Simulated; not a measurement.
Values are calculated unless marked as measured or tabulated.
Problem. Neutral nobelium: order these configurations by energy. Level of theory: Dirac Kohn-Sham, BLYP, spin-unpolarised, spherical densities, finite nucleus; Fermi nuclear charge, rms radius of each element as measured or else 0.836 A^(1/3) + 0.57 fm (a radial shooting solver on a logarithmic mesh with Libxc functionals). Sub-shells are occupied by j as written (lower j first in brackets). [Rn] 5f(5/2: 6, 7/2: 7) 6d(3/2: 1, 5/2: 0) 7s2; [Rn] 5f(5/2: 6, 7/2: 7) 7s2 7p(1/2: 1, 3/2: 0); [Rn] 5f14 6d(3/2: 1, 5/2: 0) 7s1; [Rn] 5f14 7s1 7p(1/2: 1, 3/2: 0); [Rn] 5f14 7s2.

Solution. From the lowest, in eV above it: [Rn] 5f14 7s2 0.000; [Rn] 5f14 7s1 7p(1/2: 1, 3/2: 0) 2.991; [Rn] 5f14 6d(3/2: 1, 5/2: 0) 7s1 3.642; [Rn] 5f(5/2: 6, 7/2: 7) 6d(3/2: 1, 5/2: 0) 7s2 5.792; [Rn] 5f(5/2: 6, 7/2: 7) 7s2 7p(1/2: 1, 3/2: 0) 6.123.

Run times: 5 timed runs behind this took 0.24 to 4 s of wall time each (median 0.25 s), on one thread (processor not recorded).
